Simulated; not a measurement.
Reactions of C₃H₅AlF₂ (`C=C[CH2][Al]([F])[F]`).

Program: an electronic-structure code. Geometries: PBE0-D4/def2-TZVP. ΔE: electronic, gas phase. CBS: MP2 limit from def2 TZ/QZ plus the TZ coupled-cluster correction, frozen cores. This one scheme is used for every species. DFT in def2-TZVPP. Triplets are unrestricted, without spin–orbit coupling. Elements past krypton have def2 core potentials. For I, Se outer-core shells are correlated without core-valence functions, which leaves a few kJ/mol of doubt a bond. Scalar relativity is left out up to krypton. One conformer a species, not always the lowest. Close contacts that the SMILES don't draw, and that count in the energies: Al···F 1.99 Å in `[F][Al]([F])[S][AlH2]`; H···Al 1.92 Å in `B[S][Al]([F])[F]`.

```csv
reaction,CCSD(T)/CBS(def2) (kJ/mol)
`C=C[CH2][Al]([F])[F]` + HCl → `C=C[CH2][Al]([F])[Cl]` + H–F,?
`C=C[CH2][Al]([F])[F]` + `CC(C)N` → `CC(C)[NH][Al]([F])[F]` + `C=CC`,-88
`C=C[CH2][Al]([F])[F]` + HI → `[F][Al]([F])[I]` + `C=CC`,-144
`C=C[CH2][Al]([F])[F]` + `[AlH2][SH]` → `[F][Al]([F])[S][AlH2]` + `C=CC`,-137
`C=C[CH2][Al]([F])[F]` → `C=[CH][Al]([F])[F]` + `[CH2]` (triplet),434
`C=C[CH2][Al]([F])[F]` + `BSCO` → `B[S][Al]([F])[F]` + `C=CCCO`,-112
`C=C[CH2][Al]([F])[F]` + H₂O → `[OH][Al]([F])[F]` + `C=CC`,-129
`C=C[CH2][Al]([F])[F]` → `C[CH]1[AlH][C]1(F)F`,?
`C=C[CH2][Al]([F])[F]` + `OC[SeH]` → `C=C[Se]CO` + `[CH3][Al]([F])[F]`,?
`C=C[CH2][Al]([F])[F]` + CH₃NH₂ → `C[NH][Al]([F])[F]` + `C=CC`,-90
```

Task: Fill in the missing values. (Estimate.)

Result: Computed: `C=C[CH2][Al]([F])[F]` + HCl → `C=C[CH2][Al]([F])[Cl]` + H–F: +18.8 kJ/mol; `C=C[CH2][Al]([F])[F]` → `C[CH]1[AlH][C]1(F)F`: +612.5 kJ/mol; `C=C[CH2][Al]([F])[F]` + `OC[SeH]` → `C=C[Se]CO` + `[CH3][Al]([F])[F]`: -11.8 kJ/mol.

Largest T1 diagnostic: 0.015, for `B[S][Al]([F])[F]`.

Wall times of runs on species here (2 to 15 atoms): PBE0-D4/def2-TZVPP single point (24 runs), 0.15 to 9.5 s each on 2 to 4 threads, plus one NVIDIA H100 GPU for one of the runs; PBE0-D4/def2-TZVP vibrational analysis (21 runs), 0.8 s to 8.1 min each on 2 to 4 threads. They ran on various AMD EPYC, Arm Neoverse and Intel Xeon processors (where recorded). Some hosts and some GPUs were shared, and the program was a development build.
